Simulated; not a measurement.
Molecule: H$_{3}$O, net charge 0, doublet state. 
Geometry from a B3LYP-D3(BJ)/def2-TZVP optimisation:
SMILES: O.[H]
```xyz
4

O      0.2540     0.2696     0.0104
H     -0.6053    -0.1667    -0.0041
H      0.8995    -0.4438    -0.0240
H     -2.3263    -1.5462    -0.0550
```
Charge 0, spin multiplicity 2.

Basis-set convergence of Hartree-Fock and CCSD(T) correlation energies (hartree) with the program. Valence correlation only, unless marked. UHF or UKS for open shells. No spin-orbit coupling. No relativistic terms.

```json
[
 {"basis": "def2-SVPD", "functions": "47", "E(HF)": "-76.47243", "E(corr, CCSD(T))": "-0.22921"},
 {"basis": "def2-TZVPPD", "functions": "91", "E(HF)": "-76.56245", "E(corr, CCSD(T))": "-0.27809"},
 {"basis": "def2-QZVPPD", "functions": "165", "E(HF)": "-76.56582", "E(corr, CCSD(T))": "-0.29645"}
]
```

Extrapolating the two largest sets (X = 3 and 4) as X^-3: E(corr) = (64·(-0.29645) - 27·(-0.27809))/37 = -0.3098 Eh, an estimate of the basis-set limit. The largest set recovers 95.7 % of it, the smallest 74.0 %.
